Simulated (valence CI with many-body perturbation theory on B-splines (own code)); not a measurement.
Values are calculated unless marked as measured or tabulated.
**Basis-set convergence for Ac84+**

Method: valence CI with perturbative core correlation (CI+MBPT): three valence electrons over a frozen Dirac-Fock core [He], a basis of 9 s, 9 p, 8 d, 6 f, 3 g, 1 h functions for each j, with the one-electron correlation potential Σ1 (screened to all orders), the two-electron term Σ2, the three-electron term Σ3, Breit, model QED; selected single and double excitations, second order for the rest, scaled by the run's own slope (own B-spline code, finite nucleus).

No measured spectrum was set against this ion. As an estimate, large intervals hold to a few tenths of a per cent, small ones and those within an open d or f shell to about a per cent.

The reference run has the lowest level (2s^2 2p1/2) J=1/2 and an ionisation energy of 29151.5 eV. Its largest variational space holds 8438 state functions.

Levels are named by their leading jj configuration (3d3/2^4 stands for four electrons in 3d with j = 3/2), which in mixed levels can hold well under half, so a name can repeat and another be missing. Letters in brackets count levels of one name in rising energy.

Changed runs:
A. basis 6 s, 6 p, 5 d, 3 f, 1 g
B. basis 5 s, 5 p, 4 d, 2 f

Excitation energies of the reference run in Ry, and shifts in cm⁻¹:

| Level | Reference | A | B |
| --- | --- | --- | --- |
| (2s 2p1/2^2) J=1/2 | 27.99 | -227 | -677 |
| (2s^2 2p3/2) J=3/2 | 255.55 | +184 | +28 |
| (2s 2p1/2 2p3/2) J=3/2 [a] | 275.45 | -107 | -894 |
| (2s 2p1/2 2p3/2) J=5/2 | 278.62 | +369 | -60 |
| (2s 2p1/2 2p3/2) J=1/2 | 285.90 | +194 | -205 |
| (2s 2p1/2 2p3/2) J=3/2 [b] | 285.92 | +280 | +76 |
| (2p1/2^2 2p3/2) J=3/2 | 314.56 | -250 | -923 |
| (2s 2p3/2^2) J=5/2 | 532.33 | +242 | -492 |
| (2s 2p3/2^2) J=1/2 | 542.78 | +108 | -340 |
| (2s 2p3/2^2) J=3/2 | 542.83 | +320 | -38 |
| (2p1/2 2p3/2^2) J=3/2 | 565.23 | -43 | -975 |
| (2p1/2 2p3/2^2) J=5/2 | 566.78 | +254 | -304 |
| Ionisation energy (eV) | 29151.5 | +0.029 | -0.044 |

Cost: 3 timed runs behind this took 4.7 to 11 s of wall time each, on one thread of Arm Neoverse V1. The hosts were shared with other jobs.
